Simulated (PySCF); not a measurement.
Nuclear quadrupole coupling in `ClC(Cl)[C@H]1C=CC1`

Species: C5H6Cl2.
Structure used (GFN2-xTB), in Å, numbered top down from 1:
```
atom  x, y, z in Å
Cl1   -2.3411   -1.5763    0.1757
C2    -1.5315   -0.0264   -0.1659
Cl3   -2.3616    0.7825   -1.5166
C4    -0.0764   -0.2497   -0.5028
C5     0.7775    0.9970   -0.5118
C6     1.5427    0.5949    0.4972
C7     0.8164   -0.7078    0.6869
H8    -1.6577    0.6060    0.7155
H9     0.0099   -0.8731   -1.3943
H10    0.7361    1.8670   -1.1385
H11    2.3912    1.0097    1.0083
H12    1.4002   -1.6059    0.4959
H13    0.2900   -0.8175    1.6327
```

Field gradients from the PBE0/pcSseg-1 density (PySCF, non-relativistic), principal values in atomic units, ordered |Vxx| ≤ |Vyy| ≤ |Vzz|:

| atom | Vxx | Vyy | Vzz |
| --- | --- | --- | --- |
| Cl1 | -1.9484 | -2.0743 | 4.0226 |
| Cl3 | -1.9532 | -2.0858 | 4.0389 |

**Question.** Find the asymmetry η = (Vxx − Vyy)/Vzz and the couplings χ = eQV/h (234.96 MHz × Q in barn × V in au), with Q(35Cl) = −0.0817 b.

**Answer.** 
```csv
atom,environment,nucleus,η,χzz (MHz),χxx (MHz),χyy (MHz)
Cl1,alkyl chlorine,35Cl,0.03,-77.22,37.40,39.82
Cl3,alkyl chlorine,35Cl,0.03,-77.53,37.49,40.04
```

The gradient is axial or nearly so (η below 0.05) at Cl1 and Cl3. 

**Question.** What is Vzz at Cl1 in SI units (1 au = 9.71736 × 10²¹ V/m²)?

**Answer.** 4.0226 au = 39.090 × 10²¹ V/m².

**Question.** And the gradient at the other heavy atoms, for which no coupling is worked out here?

**Answer.** 
| atom | environment | Vzz (au) | η |
| --- | --- | --- | --- |
| C2 | CHCl2 carbon | -0.462 | 0.77 |
| C4 | allylic carbon | 0.103 | 0.82 |
| C5 | alkene CH carbon | 0.265 | 0.88 |
| C6 | alkene CH carbon | 0.316 | 0.64 |
| C7 | allylic carbon | 0.089 | 0.84 |

**Question.** What couplings would deuterons (Q(2H) = 0.00286 b) have in place of the hydrogens, at this geometry?

**Answer.** 
| atom | bonded to | bond length (Å) | Vzz (au) | η | χzz (kHz) |
| --- | --- | --- | --- | --- | --- |
| H8 | C2 | 1.092 | 0.2880 | 0.03 | 194 |
| H9 | C4 | 1.091 | 0.3017 | 0.05 | 203 |
| H10 | C5 | 1.073 | 0.3446 | 0.03 | 232 |
| H11 | C6 | 1.074 | 0.3435 | 0.03 | 231 |
| H12 | C7 | 1.088 | 0.3134 | 0.01 | 211 |
| H13 | C7 | 1.088 | 0.3121 | 0.02 | 210 |

One conformer (not necessarily the lowest) at the GFN2-xTB geometry, without solvent, vibrations or thermal averaging. GFN2-xTB bond lengths can be off by several hundredths of an ångström, more for odd bonds, and the gradients follow them. These gradients aren't converged with respect to the basis.

Time and hardware: the PBE0/pcSseg-1 NMR shielding run behind this (13 atoms in its input) took 29 s of wall time on one thread of Arm Neoverse N1, with a peak memory of 0.75 GiB. The host was shared with other jobs, which can slow a run.
